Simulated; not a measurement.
Isoelectronic series with 58 electrons, all held in the configuration [Xe] 4f1 5d1 6s2, which need not be the ground one along the series. Method: Dirac Kohn-Sham, PBE, spin-unpolarised, spherical densities, finite nucleus; open shells are shared between the two j in proportion to 2j + 1; Fermi nuclear charge, rms radius of each element as measured or else 0.836 A^(1/3) + 0.57 fm; computed with a radial shooting solver on a logarithmic mesh with Libxc functionals. Total energies (hartree) and mean radii <r> (bohr):

| ion | E (hartree) | 5d5/2 | 5d3/2 | 6s1/2 | 4f7/2 |
|---|---|---|---|---|---|
| Ce | -8864.7626 | 2.984 | 2.911 | 4.349 | 1.111 |
| Dy8+ | -12139.2481 | 1.370 | 1.353 | 2.070 | 0.6052 |
| W16+ | -16029.2499 | 0.9907 | 0.9777 | 1.476 | 0.4579 |
| Pb24+ | -20582.1685 | 0.7883 | 0.7763 | 1.159 | 0.3739 |
| Th32+ | -25863.8471 | 0.6580 | 0.6463 | 0.9547 | 0.3177 |
| Cf40+ | -31968.4897 | 0.5659 | 0.5542 | 0.8087 | 0.2770 |
| Sg48+ | -39029.4688 | 0.4969 | 0.4849 | 0.6975 | 0.2458 |
| Fl56+ | -47247.7730 | 0.4431 | 0.4307 | 0.6087 | 0.2212 |

5d5/2 drops below 6s1/2 between Ce and Dy8+. 5d3/2 drops below 6s1/2 between Ce and Dy8+.

Time and hardware: 8 timed runs behind this took 0.15 to 0.22 s of wall time each (median 0.17 s), on one thread (processor not recorded).
